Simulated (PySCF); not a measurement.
Ligands exchanged one at a time, In CH3-N(CH3)2. All species are isolated molecules in the gas phase. One relaxed conformer stands for each flexible species; it need not be the lowest. Strings in code marks are SMILES.

All values below come from ωB97X-D3(BJ)/def2-TZVP // B3LYP-D3(BJ)/def2-SVP run with PySCF. Delta-SCF ions had no search for a lower state. Excitations are Tamm–Dancoff values on a coarser integration grid. The basis has no diffuse functions, so Rydberg states are missing or too high.

```json
[
 {"species": "0 of 3 CH3 replaced by N(CH3)2", "vertical ionisation energy (Delta-SCF) (eV)": "9.13", "S1 excitation (TDA) (eV)": "5.00", "brightest of the four lowest singlets (TDA) (eV)": "?", "T1 excitation (TDA) (eV)": "4.79", "HOMO–LUMO gap (eV)": "10.11", "S1 oscillator strength": "0.000"},
 {"species": "1 of 3 CH3 replaced by N(CH3)2 (`C[N](C)[In]([CH3])[CH3]` (C–N–In–C torsion 180°))", "vertical ionisation energy (Delta-SCF) (eV)": "7.36", "S1 excitation (TDA) (eV)": "4.88", "brightest of the four lowest singlets (TDA) (eV)": "4.88", "T1 excitation (TDA) (eV)": "4.01", "HOMO–LUMO gap (eV)": "8.96", "S1 oscillator strength": "0.136"},
 {"species": "2 of 3 CH3 replaced by N(CH3)2", "vertical ionisation energy (Delta-SCF) (eV)": "?", "S1 excitation (TDA) (eV)": "4.55", "brightest of the four lowest singlets (TDA) (eV)": "4.91", "T1 excitation (TDA) (eV)": "?", "HOMO–LUMO gap (eV)": "9.06", "S1 oscillator strength": "?"},
 {"species": "3 of 3 CH3 replaced by N(CH3)2", "vertical ionisation energy (Delta-SCF) (eV)": "7.56", "S1 excitation (TDA) (eV)": "4.27", "brightest of the four lowest singlets (TDA) (eV)": "5.23", "T1 excitation (TDA) (eV)": "?", "HOMO–LUMO gap (eV)": "9.03", "S1 oscillator strength": "?"}
]
```

Complete the blanks.


- 0 of 3 CH3 replaced by N(CH3)2, brightest of the four lowest singlets (TDA) (eV): 6.74
- 2 of 3 CH3 replaced by N(CH3)2, vertical ionisation energy (Delta-SCF) (eV): 7.45
- 2 of 3 CH3 replaced by N(CH3)2, T1 excitation (TDA) (eV): 4.19
- 2 of 3 CH3 replaced by N(CH3)2, S1 oscillator strength: 0.001
- 3 of 3 CH3 replaced by N(CH3)2, T1 excitation (TDA) (eV): 3.77
- 3 of 3 CH3 replaced by N(CH3)2, S1 oscillator strength: 0.038
